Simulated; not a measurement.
Exchange energies: the exact (Fock) value of the Kohn-Sham orbitals and density-functional approximations, as 100 (|E| - |E exact|)/|E exact|, negative where the magnitude is too small. Species: Cl13+ [He] 2s2; Ga3+ [Ar] 3d10; N4+ [He] 2s1. Method: non-relativistic Kohn-Sham, PBE, spin-polarised, spherical densities, point nucleus; computed with a radial shooting solver on a logarithmic mesh with Libxc functionals. Every spin shell is full or empty, so the densities are truly spherical. Functionals are evaluated on that one density, not self-consistently.

| functional | Cl13+ | Ga3+ | N4+ |
|---|---|---|---|
| exact (hartree) | -13.3215 | -72.7703 | -4.66478 |
| LDA | -12.48 | -5.79 | -13.29 |
| B88 | -0.10 | +0.21 | -0.32 |
| PBE | -0.90 | -0.29 | -1.30 |
| SOGGA | -5.27 | -2.56 | -5.77 |
| B86b | -0.05 | +0.21 | -0.40 |
| G96 | -0.05 | +0.46 | -0.12 |
| APBE | +0.64 | +0.60 | +0.26 |
| revTPSS | +0.33 | -0.61 | +0.23 |

Cost: 3 timed runs behind this took 0.12 to 0.24 s of wall time each, on one thread (processor not recorded).
